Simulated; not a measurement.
Reactions of C₂H₉BSn, SMILES `C[B](C)[SnH3]`.

Gas-phase electronic energies from the program, PBE0-D4/def2-TZVP geometries. CBS: MP2 limit from def2 TZ/QZ plus the TZ coupled-cluster correction, frozen cores. This one scheme is used for every species. DFT in def2-TZVPP. Elements past krypton have def2 core potentials. For Sn outer-core shells are correlated without core-valence functions, which leaves a few kJ/mol of doubt a bond. Each species was taken in one conformer, which may not be the lowest.

```json
{"reaction": "`C[B](C)[SnH3]` + `[CH3][AlH][CH]=O` → `[CH3][AlH][SnH3]` + `CB(C)C=O`", "PBE-D4 (eV)": "-0.79", "ωB97X-V (eV)": "-0.76", "CCSD(T)/CBS(def2) (eV)": "-0.72"}
{"reaction": "`C[B](C)[SnH3]` + `C=N` → `C=[N][SnH3]` + `CBC`", "PBE-D4 (eV)": "0.10", "ωB97X-V (eV)": "0.02", "CCSD(T)/CBS(def2) (eV)": "0.07"}
{"reaction": "`C[B](C)[SnH3]` + CH₃OH → `CB(C)O` + `[CH3][SnH3]`", "PBE-D4 (eV)": "-2.29", "ωB97X-V (eV)": "-2.37", "CCSD(T)/CBS(def2) (eV)": "-2.39"}
{"reaction": "`C[B](C)[SnH3]` + `CS[SiH](N)[SiH3]` → `N[SiH]([SiH3])[SnH3]` + `CSB(C)C`", "PBE-D4 (eV)": "-0.68", "ωB97X-V (eV)": "-0.61", "CCSD(T)/CBS(def2) (eV)": "-0.60"}
```

Largest T1 diagnostic: 0.014, for `C=[N][SnH3]`.

Wall-clock times of runs on species here: PBE0-D4/def2-TZVP vibrational analysis (11 runs), 11 s to 5.2 min each. They ran on 2 to 4 threads of various Arm Neoverse and Intel Xeon processors (where recorded). Some shared hosts; development build.
